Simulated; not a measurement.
# Relative stability

The two ends of one reaction step of CH$_{5}$BS$_{2}$, singlet (PBE0-D4/def2-TZVP).

A:

```json
{"atom": "B1", "x (Å)": "-1.0218", "y (Å)": "-0.6602", "z (Å)": "0.4235"}
{"atom": "S2", "x (Å)": "1.1743", "y (Å)": "1.0239", "z (Å)": "-2.1295"}
{"atom": "S3", "x (Å)": "-2.2620", "y (Å)": "-0.7582", "z (Å)": "-0.6016"}
{"atom": "H4", "x (Å)": "-0.0051", "y (Å)": "0.3790", "z (Å)": "-2.1064"}
{"atom": "C5", "x (Å)": "0.1551", "y (Å)": "-0.5650", "z (Å)": "1.3825"}
{"atom": "H6", "x (Å)": "0.5962", "y (Å)": "2.1966", "z (Å)": "-1.8287"}
{"atom": "H7", "x (Å)": "1.0037", "y (Å)": "-0.0954", "z (Å)": "0.8763"}
{"atom": "H8", "x (Å)": "0.4614", "y (Å)": "-1.5570", "z (Å)": "1.7251"}
{"atom": "H9", "x (Å)": "-0.1018", "y (Å)": "0.0363", "z (Å)": "2.2587"}
```

B:

```csv
atom,x (Å),y (Å),z (Å)
B1,-0.2190,-0.0229,-0.3548
S2,0.5485,1.2191,-1.4102
S3,-1.6013,-0.9732,-1.0027
H4,-1.6808,-0.4279,-2.2288
C5,0.2650,-0.3135,1.1060
H6,1.4788,1.6373,-0.5356
H7,1.3163,-0.6183,1.1047
H8,-0.3111,-1.0944,1.6060
H9,0.2038,0.5938,1.7153
```

Computed with an electronic-structure code (basis: def2-TZVPP); correlated methods freeze the cores. B3LYP uses VWN-RPA correlation.

(1) Which structure is lower at CCSD(T), and by how much? (An estimate is asked for; the value comes from the calculation.)

The T1 diagnostic stays at or below 0.015.

Answers

(1) The calculation gives: B, by 96.6 kJ/mol (electronic energy, against the other). By their contacts, A is a complex of CH₃BS ([CH3][B][S]) + H₂S and B is CH₅BS₂ ([CH3][B]([SH])[SH]).

All methods give the same order:

```
      method  E(B) − E(A) (kJ/mol)
       SPW92                -130.8
      PBE-D4                -107.9
     BLYP-D4                 -88.6
   r2SCAN-D4                -108.4
      B97M-V                 -98.3
     PBE0-D4                -114.9
    B3LYP-D4                 -96.1
  r2SCAN0-D4                -113.7
    BHLYP-D4                -104.0
CAM-B3LYP-D4                -101.3
     wB97X-V                -110.6
     wB97M-V                -102.0
      B2PLYP                 -92.8
    PBE-QIDH                -114.4
  RPA on PBE                 -92.0
          HF                 -87.8
         MP2                -100.0
        CCSD                 -97.8
     CCSD(T)                 -96.6
```

Labels in which every atom is bracketed show which atoms are joined, not bond orders.

For scale, one of the runs: CCSD(T)/def2-TZVPP, 216 basis functions, launched by `dft run in.yaml --threads 4 --pin off --events-out ev --progress --plain --max-ram 9574MiB`. Time: 37 s of wall clock on 4 CPU threads of an Arm Neoverse V2; the host was shared. Peak host memory: 3 GiB.
